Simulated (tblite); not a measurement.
Run record: tight-binding relaxation, `CCP(C[SiH3])COC`.

Computed with GFN2-xTB geometry optimisation, gas phase (tblite 0.8.0). Start geometry: from a force field or distance geometry. The input is one job of a driver script: a line of settings, then coordinates in Å.

Command:
```bash
OMP_NUM_THREADS=1 python probes_run.py task.json out
```

Input:
```
{"job": {"kind": "relax", "xc": "GFN2-xTB", "basis": "xTB"}, "charge": 0, "multiplicity": 1}
C     -2.073700    -2.083300    -1.223100
C     -0.674500    -1.577400    -0.976700
P     -0.562400     0.261500    -0.932100
C     -1.237700     0.604700     0.751400
Si    -1.215100     2.405400     1.169200
C      1.250200     0.444200    -0.642200
O      1.763100    -0.208100     0.518300
C      3.165700     0.005100     0.678400
H     -2.763800    -1.785700    -0.421900
H     -2.482900    -1.698400    -2.164500
H     -2.092500    -3.176000    -1.276600
H     -0.021800    -1.952100    -1.766100
H     -0.301200    -2.001100    -0.017200
H     -0.674200     0.030100     1.508800
H     -2.275700     0.252700     0.804100
H     -2.059500     3.190600     0.230900
H     -1.747500     2.635700     2.533600
H      0.167000     2.952900     1.121400
H      1.770000     0.053000    -1.517100
H      1.489500     1.516000    -0.568700
H      3.700900    -0.392900    -0.182200
H      3.373800     1.069100     0.796900
H      3.497400    -0.518900     1.585400
```

Output:
```
step      E/eV     max force
  0    -724.94655    1.715
  1    -725.03449    0.540
  2    -725.04849    0.249
  3    -725.05460    0.195
  4    -725.05863    0.153
  5    -725.06236    0.133
  6    -725.06542    0.179
  7    -725.06806    0.165
  8    -725.07039    0.162
  9    -725.07277    0.120
... (116 lines left out)
126    -725.12150    0.022
127    -725.12161    0.022
128    -725.12172    0.020
129    -725.12185    0.028
130    -725.12199    0.027
131    -725.12214    0.022
132    -725.12228    0.019
133    -725.12237    0.018
134    -725.12242    0.015
135    -725.12246    0.010
```

«max force» is the largest atomic force in eV/Å.

Problem. From which step on does the largest force stay under 0.1 eV/Å, and how much energy is left to gain from there?

Solution. From step 23 (0.079 eV/Å), 22.8 meV above the end.

Main results: energy lowered by 4.1 kcal/mol over 135 steps; largest atomic force 0.010 eV/Å at the end.

Problem. Give the final coordinates.

Solution. 0.348 Å rms from the input after alignment:
```
atom  x, y, z in Å
C1    -1.9984   -2.2019   -1.0714
C2    -0.6087   -1.5797   -1.0571
P3    -0.6674    0.2870   -1.0752
C4    -1.2866    0.5863    0.6416
Si5   -0.9365    2.3503    1.2616
C6     1.1542    0.5533   -0.7690
O7     1.5319   -0.0336    0.4481
C8     2.9005    0.1029    0.7225
H9    -2.5466   -1.9464   -0.1669
H10   -2.5684   -1.8443   -1.9273
H11   -1.9278   -3.2868   -1.1324
H12   -0.0594   -1.8877   -1.9528
H13   -0.0442   -1.9046   -0.1791
H14   -0.8475   -0.1560    1.3092
H15   -2.3664    0.4225    0.6103
H16   -1.2144    3.3180    0.1974
H17   -1.8213    2.6039    2.4039
H18    0.4518    2.4915    1.7037
H19    1.7164    0.1162   -1.6111
H20    1.3551    1.6372   -0.7625
H21    3.5105   -0.4037   -0.0370
H22    3.1943    1.1597    0.7598
H23    3.0742   -0.3573    1.6939
```
Labels such as C1 count atoms from 1, the log's own numbers from 0.
